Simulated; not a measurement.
CH6NPSi, SMILES `C[SiH]1NP1`. Total charge 0; spin multiplicity 1.

Cartesian coordinates in Å:
```
C -1.406 0.089 0.602
Si 0.345 -0.458 0.336
N 1.424 0.703 -0.336
P 1.386 -0.589 -1.578
H -1.497 0.633 1.546
H -1.720 0.746 -0.212
H -2.079 -0.771 0.640
H 0.851 -1.340 1.417
H 2.329 1.004 -0.013
H 0.367 -0.016 -2.401
```

(1) List the harmonic frequencies (cm⁻¹, unscaled) at PBE0-D4/def2-TZVP. (An estimate is asked.)

(2) Is this a minimum?

(3) Give the ideal-gas thermochemistry at 298.15 K and 1 bar (rigid rotor, harmonic oscillator; point group C1, symmetry number 1).

Results:

(1) Computed: 135, 170, 228, 383, 504, 562, 617, 672, 710, 753, 797, 864, 898, 950, 1059, 1273, 1442, 1443, 2226, 2327, 3051, 3133, 3153, 3636.

(2) Yes, all 24 modes are real.

(3) Zero-point energy 185.3 kJ/mol; H(298) − E = 203.9 kJ/mol; entropy 321.1 J/(mol·K), of which translation 165.1, rotation 108.0, vibration 48.0; G(298) − E = 108.2 kJ/mol.

Wall-clock times of runs on this molecule (10 atoms): PBE0-D4/def2-TZVP relaxation, 75 s; PBE0-D4/def2-TZVP vibrational analysis, 4.8 min. They ran on 2 threads of Arm Neoverse N1. The hosts were shared, so the times are rough. The program was a development build.
